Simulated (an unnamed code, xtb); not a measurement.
## Isomers of C2H4FLiSi in order of energy

3 gas-phase structures of C2H4FLiSi, found in a search over its isomers (lower ones may exist). Each was relaxed with GFN2-xTB:

A. `[Li][Si]1(F)CC1`, a singlet
B. a singlet given by its coordinates
C. a singlet given by its coordinates

B (Å):

```csv
atom,x (Å),y (Å),z (Å)
C,0.0492,-0.7356,-1.6797
C,-0.9223,-0.8730,-0.7546
F,0.5623,0.8280,0.7903
Li,1.3422,0.4663,-0.8780
Si,-0.8852,-0.0201,0.8947
H,-0.1639,-1.3203,-2.5818
H,-1.7955,-1.5104,-0.9452
H,-0.6488,-0.8082,2.1005
H,-1.8180,1.0728,1.1529
```

Close contacts (Å): C1–C2 1.35, C1–Li4 1.94, C2–Si5 1.86, F3–Li4 1.88, F3–Si5 1.68, C1–H6 1.10, C2–H7 1.10, Si5–H8 1.46, Si5–H9 1.46.

C (Å):

```xyz
9

C    -0.9086   -0.2789   -0.7721
C    -1.2103   -1.4860   -1.2508
F     0.0274    1.6976    0.6511
Li   -1.1407    1.7098   -0.8503
Si    0.2196   -0.0216    0.6775
H    -0.8334   -2.4289   -0.8511
H    -1.8725   -1.6097   -2.0992
H     1.6719   -0.1150    0.5673
H    -0.1731   -0.3003    2.0552
```

Close contacts (Å): C1–C2 1.33, C1–Li4 2.00, C1–Si5 1.85, F3–Li4 1.90, F3–Si5 1.73, Li4–Si5 2.68, C2–H6 1.09, C2–H7 1.08, Si5–H8 1.46, Si5–H9 1.46.

Which do you expect lowest at r2SCAN-D4/def2-SVP//GFN2-xTB, and how would the others follow?

Calculated order at r2SCAN-D4/def2-SVP//GFN2-xTB: B (0.000), C (0.031), A (0.457) eV. Less than 1 kcal/mol parts B and C, so the order within that pair means little.

Energies above the lowest of each column, in eV; the last columns are at r2SCAN-D4/def2-SVP geometries:

```csv
structure,GFN2-xTB,HF/STO-3G,r2SCAN-D4/def2-SVP//GFN2-xTB,r2SCAN-D4/def2-SVP,CCSD(T)/def2-SVP + ΔMP2/def2-TZVPP
B,0.000,0.000,0.000,0.000,0.000
C,0.089,0.648,0.031,0.051,0.066
A,0.255,1.546,0.457,0.342,0.327
```

Every level run on B puts it lowest or level with the lowest. The ΔMP2 step shifts differences by up to 0.251 eV, which makes them less sure. ΔMP2 is the change of the MP2 energy from the smaller to the larger basis.

Programs: unnamed code, xtb 6.7.1.

Wall-clock times with 9 atoms in the input: unnamed code (18 runs), 0.2 s to 3 min each. They ran on one thread of Arm Neoverse V1. Each time covers all that its run computed. The hosts were shared, so the times are rough. The unnamed code was a development build.
